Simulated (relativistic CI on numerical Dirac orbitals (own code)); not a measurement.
## Cm⁹⁵⁺: sensitivity of the levels to the model

Base calculation: Dirac-Coulomb-Breit CI, separate exchange-only KLI orbitals for each configuration, model QED.

Configuration list: 1s, 2s, 2p, 3s, 3p, 3d, 4s, 4p, 4d, 4f, 5s, 5p, 5d, 5f, 5g, 6s, 6p, 6d. Levels of other configurations are missing.

Variants: (1) QED terms removed; (2) non-relativistic limit. Shifts of the energy above 1s ²S1/2, in eV, for the lowest level and the first level of each name with at least 55 % of one term (blank where a level changes its place among those of its configuration and J or its character, or is not in the variant):

```csv
Level,Base,Δ(1),Δ(2)
1s ²S1/2,0,0,0
2p ²P°1/2,107766,+294,-13742
2s ²S1/2,107863,+248,-13837
2p ²P°3/2,113384,+295,-19360
3p ²P°1/2,129528,+305,-18088
3s ²S1/2,129556,+291,-18116
3d ²D3/2,131200,+309,-19761
3p ²P°3/2,131204,+305,-19765
3d ²D5/2,131616,+308,-20177
4p ²P°1/2,136889,+307,-19354
4s ²S1/2,136901,+301,-19366
4d ²D3/2,137585,+309,-20050
4p ²P°3/2,137586,+307,-20052
4f ²F°5/2,137762,+309,-20227
4d ²D5/2,137762,+308,-20227
4f ²F°7/2,137845,+309,-20311
5p ²P°1/2,140193,+308,-19837
5s ²S1/2,140198,+305,-19842
5d ²D3/2,140544,+309,-20188
5p ²P°3/2,140544,+308,-20189
5f ²F°5/2,140634,+309,-20278
5d ²D5/2,140635,+309,-20279
```

Cost: 3 timed runs behind this took 0.14 to 0.86 s of wall time each, on one thread (processor not recorded).
